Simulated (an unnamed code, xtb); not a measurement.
C3H8Si: 13 structures ranked

13 gas-phase structures of C3H8Si, found in a search over its isomers (lower ones may exist). Each was relaxed with GFN2-xTB; where two conformers were screened, the lower at r2SCAN-D4/def2-SVP is listed:

A. `C/C=C\[SiH3]`, a singlet
B. `C=CC[SiH3]`, a singlet
C. `CC(C)[SiH]`, a singlet
D. `C1C[SiH2]C1`, a singlet
E. `CC(C)=[SiH2]`, a singlet
F. `C/C=C/[SiH3]`, a singlet
G. `C[C@@H]1C[SiH2]1`, a singlet
H. `CCC=[SiH2]`, a singlet
I. `C=C[SiH2]C`, a singlet
J. `C=C(C)[SiH3]`, a singlet
K. `C[SiH]1CC1`, a singlet
L. `[SiH3]C1CC1`, a singlet
M. `CCC[SiH]`, a singlet

Q: Which do you expect lowest at r2SCAN-D4/def2-SVP, and how would the others follow?

A: Calculated order at r2SCAN-D4/def2-SVP: I (0.0), D (13.0), F (19.9), K (22.1), A (25.0), J (27.3), B (30.2), L (40.6), G (56.3), E (92.3), H (101.3), M (132.9), C (140.0) kJ/mol. Less than 1 kcal/mol parts F and K; K and A; A and J; J and B, so the order within those pairs means little.

Energies above the lowest of each column, in kJ/mol; the last columns are at PBE-D3(BJ)/def2-SVP geometries and were run for some of them only (a dash: not run or not comparable):

```json
{"structure": "I", "GFN2-xTB": "54.6", "HF/STO-3G": "68.3", "r2SCAN-D4/def2-SVP": "0.0", "PBE-D3(BJ)/def2-SVP": "0.1", "CCSD(T)/def2-SVP + ΔMP2/def2-TZVPP": "0.0"}
{"structure": "D", "GFN2-xTB": "2.6", "HF/STO-3G": "0.0", "r2SCAN-D4/def2-SVP": "13.0", "PBE-D3(BJ)/def2-SVP": "0.0", "CCSD(T)/def2-SVP + ΔMP2/def2-TZVPP": "18.5"}
{"structure": "F", "GFN2-xTB": "13.1", "HF/STO-3G": "92.1", "r2SCAN-D4/def2-SVP": "19.9", "PBE-D3(BJ)/def2-SVP": "17.0", "CCSD(T)/def2-SVP + ΔMP2/def2-TZVPP": "26.8"}
{"structure": "K", "GFN2-xTB": "100.9", "HF/STO-3G": "95.2", "r2SCAN-D4/def2-SVP": "22.1", "PBE-D3(BJ)/def2-SVP": "20.1", "CCSD(T)/def2-SVP + ΔMP2/def2-TZVPP": "–"}
{"structure": "A", "GFN2-xTB": "15.1", "HF/STO-3G": "98.9", "r2SCAN-D4/def2-SVP": "25.0", "PBE-D3(BJ)/def2-SVP": "22.0", "CCSD(T)/def2-SVP + ΔMP2/def2-TZVPP": "–"}
{"structure": "J", "GFN2-xTB": "16.7", "HF/STO-3G": "100.1", "r2SCAN-D4/def2-SVP": "27.3", "PBE-D3(BJ)/def2-SVP": "–", "CCSD(T)/def2-SVP + ΔMP2/def2-TZVPP": "–"}
{"structure": "B", "GFN2-xTB": "20.3", "HF/STO-3G": "105.9", "r2SCAN-D4/def2-SVP": "30.2", "PBE-D3(BJ)/def2-SVP": "–", "CCSD(T)/def2-SVP + ΔMP2/def2-TZVPP": "–"}
{"structure": "L", "GFN2-xTB": "0.0", "HF/STO-3G": "81.3", "r2SCAN-D4/def2-SVP": "40.6", "PBE-D3(BJ)/def2-SVP": "–", "CCSD(T)/def2-SVP + ΔMP2/def2-TZVPP": "–"}
{"structure": "G", "GFN2-xTB": "71.5", "HF/STO-3G": "135.8", "r2SCAN-D4/def2-SVP": "56.3", "PBE-D3(BJ)/def2-SVP": "–", "CCSD(T)/def2-SVP + ΔMP2/def2-TZVPP": "–"}
{"structure": "E", "GFN2-xTB": "85.8", "HF/STO-3G": "266.6", "r2SCAN-D4/def2-SVP": "92.3", "PBE-D3(BJ)/def2-SVP": "–", "CCSD(T)/def2-SVP + ΔMP2/def2-TZVPP": "–"}
{"structure": "H", "GFN2-xTB": "90.3", "HF/STO-3G": "279.0", "r2SCAN-D4/def2-SVP": "101.3", "PBE-D3(BJ)/def2-SVP": "–", "CCSD(T)/def2-SVP + ΔMP2/def2-TZVPP": "–"}
{"structure": "M", "GFN2-xTB": "100.8", "HF/STO-3G": "158.4", "r2SCAN-D4/def2-SVP": "132.9", "PBE-D3(BJ)/def2-SVP": "–", "CCSD(T)/def2-SVP + ΔMP2/def2-TZVPP": "–"}
{"structure": "C", "GFN2-xTB": "102.5", "HF/STO-3G": "165.0", "r2SCAN-D4/def2-SVP": "140.0", "PBE-D3(BJ)/def2-SVP": "–", "CCSD(T)/def2-SVP + ΔMP2/def2-TZVPP": "–"}
```

CCSD(T)/def2-SVP + ΔMP2/def2-TZVPP puts I lowest of those it was run on; GFN2-xTB picks L, HF/STO-3G picks D. Flexible structures stand in one conformer each, not always the lowest. Frequencies (PBE-D3(BJ)/def2-SVP) were run for D, F, I alone. ΔMP2 is the change of the MP2 energy from the smaller to the larger basis.

Over these structures GFN2-xTB departs from r2SCAN-D4/def2-SVP by 23.8 kJ/mol on average once a common shift is removed. The r2SCAN-D4/def2-SVP energy: about 3.9 s on a shared host (unnamed code).

Hardware used for the timed runs behind this: 2 threads of AMD EPYC (Zen 3). The machines were shared, and the unnamed code was a development build.
